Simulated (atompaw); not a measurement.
# PBE PAW (atompaw) dataset for S, scalar-relativistic all-electron reference.

sulfur (S), PAW, made with atompaw 4.2.0.5 (PBE, scalar-relativistic). Core [Ne], reference 3s2 3p3 (charge +1). Waves: 3s (bound): rc 1.00 bohr; 3s channel at 2.6 Ry: rc 1.55 bohr; 3p (bound): rc 1.55 bohr; 3p channel at 3 Ry: rc 1.55 bohr. Local part: bessel scheme, radius 1.00 bohr. Core correction: smooth core density matched at 1.15 bohr. Augmentation charge: besselshape compensation charge, radius 1.35 bohr; PAW radius 1.55 bohr; waves and projectors: custom rrkj vanderbiltortho.

All-electron outer shells of the reference configuration (PBE, scalar-relativistic, ld1.x):

| shell | level (eV) | outermost node (bohr) | outermost maximum (bohr) |
| --- | --- | --- | --- |
| 3s | -27.63 | 0.60 | 1.39 |
| 3p | -16.80 | 0.58 | 1.55 |

Q: Does the generator finish with these settings?

A: No. atompaw 4.2.0.5 stopped with "atompaw: The overlap operator has at least one negative eigenvalue!": the overlap operator built from these waves and projectors is not positive definite.

The atompaw run behind this lasted 0.78 s of wall time on one thread (processor not recorded).
